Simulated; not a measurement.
Computed with an electronic-structure code on PBE0-D4/def2-TZVP structures; ΔE is electronic, products minus reactants. CCSD(T)/CBS adds triple-zeta CCSD(T) − MP2 to the extrapolated MP2 energy (def2 sets, frozen cores). This one scheme is used for every species. Functionals use def2-TZVPP. Elements past krypton have def2 core potentials. For Te outer-core shells are correlated without core-valence functions, which leaves a few kJ/mol of doubt a bond. Each species was taken in one conformer, which may not be the lowest.

Consider the ligand exchange at the Si–N bond: `C[SiH](N)N` + H₂Te → `C[SiH](N)[TeH]` + NH₃.

`C[SiH](N)N`:

Cartesian coordinates in Å:
```
C 0.094 -1.481 -0.543
Si -0.372 0.158 0.223
N -0.493 1.509 -0.825
N 0.870 0.518 1.351
H 1.070 -1.425 -1.032
H -0.645 -1.775 -1.292
H 0.136 -2.275 0.209
H -1.755 0.031 0.778
H 0.295 1.840 -1.357
H -1.369 1.750 -1.256
H 1.335 -0.219 1.854
H 0.836 1.368 1.890
```

H₂Te:

```xyz
3

Te    0.177   -0.320   -0.686
H     0.716   -0.518    0.867
H    -0.893    0.838   -0.181
```

`C[SiH](N)[TeH]`:

Z-matrix (Å, degrees):
```
C
Si 1 1.862
H 1 1.092 2 110.9
H 1 1.095 2 110.7 3 -120.7
H 1 1.092 2 110.2 3 119.9
N 2 1.714 1 107.8 3 58.5
Te 2 2.507 1 113.7 3 -57.5
H 2 1.492 1 109.2 3 -174.4
H 6 1.007 2 120.6 1 33.5
H 6 1.006 2 121.2 1 -176.4
H 7 1.657 2 91.7 1 -98.6
```

NH₃:

Z-matrix (Å, degrees):
```
N
H 1 1.013
H 1 1.013 2 107.1
H 1 1.013 2 107.1 3 -114.5
```

Task: Is it downhill or uphill in electronic energy at CCSD(T)/CBS, and by how much? (Estimate.)

Result: the program gave: Downhill: ΔE = -7.2 kJ/mol.

Task: What do these levels give: r2SCAN-D4, PBE0-D4, ωB97X-V, PBE, HF/def2-TZVPP, SCS-MP2/def2-TZVPP, CCSD/def2-TZVPP, CCSD(T)/def2-TZVPP, HF/def2-QZVPP, MP2/def2-QZVPP, HF/CBS(def2), CCSD/CBS(def2)? (Best estimate.)

Result: Computed: r2SCAN-D4 -4.1, PBE0-D4 -11.1, ωB97X-V -0.4, PBE -9.8, HF/def2-TZVPP 10.9, SCS-MP2/def2-TZVPP -1.4, CCSD/def2-TZVPP 2.9, CCSD(T)/def2-TZVPP 0.0, HF/def2-QZVPP 11.7, MP2/def2-QZVPP -11.5, HF/CBS(def2) 11.8, CCSD/CBS(def2) -4.3 kJ/mol.

Largest T1 diagnostic among the species: 0.010.

The D4 term adds −6.1 kJ/mol with B3LYP and −3.4 kJ/mol with PBE0; it sums over pairs of atoms, weighted by their polarisabilities, and B3LYP, whose exchange is more repulsive, gets the larger term. In def2-TZVPP, CCSD(T) changes the Hartree–Fock value by −10.9 kJ/mol (the triples alone add −2.9 kJ/mol) and MP2 changes it by −18.5 kJ/mol.

B3LYP here is the variant with VWN-RPA as its local correlation; programs differ in this.

Wall-clock times of runs on species here (3 to 12 atoms): PBE0-D4/def2-TZVPP single point (4 runs), 0.25 to 2.5 s each on 2 to 4 threads; r2SCAN-D4/def2-TZVPP single point (4 runs), 0.6 to 3.9 s each on 2 to 4 threads; CCSD(T)/def2-QZVPP single point (2 runs), 3 to 10 s each on 2 threads; PBE0-D4/def2-TZVP vibrational analysis (3 runs), 1.5 s to 1.8 min each on 2 to 4 threads; MP2/def2-QZVPP single point (2 runs), 17 to 18 s each on 4 threads; CCSD(T)/def2-TZVPP single point (4 runs), 0.75 s to 2.7 min each on 2 to 4 threads. They ran on AMD EPYC 7R13 or Arm Neoverse V2 (where recorded). Some hosts were shared with other jobs. The program was a development build.
